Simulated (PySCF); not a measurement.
**Removing the step error of a finite difference**

System: C3H11OSi (SMILES C[Si](C)(C)[OH2+]), charge +1, singlet, geometry from GFN2-xTB, atoms displaced at random by about 0.03 Å a coordinate. Level: HF/STO-3G, gradient (PySCF). Sums are taken with unrounded values, so a last digit can differ.

Central differences of the energy along z of atom 15 gave a gradient component of -0.074691 Eh/bohr at step 0.05 and -0.079222 Eh/bohr at step 0.2 (atomic units).

**Question.** Extrapolate to zero step.

**Answer.** The leading error of a symmetric difference goes as h², so A(h) = A0 + c h². Then c = (-0.079222 - (-0.074691))/(0.2² - 0.05²) = -0.121 (atomic units) and A0 = -0.074691 - c × 0.05² = -0.074389 Eh/bohr. The analytic value from the same program and level is -0.074385 Eh/bohr: the smaller step missed it by -0.000306, the extrapolation by -0.000004.
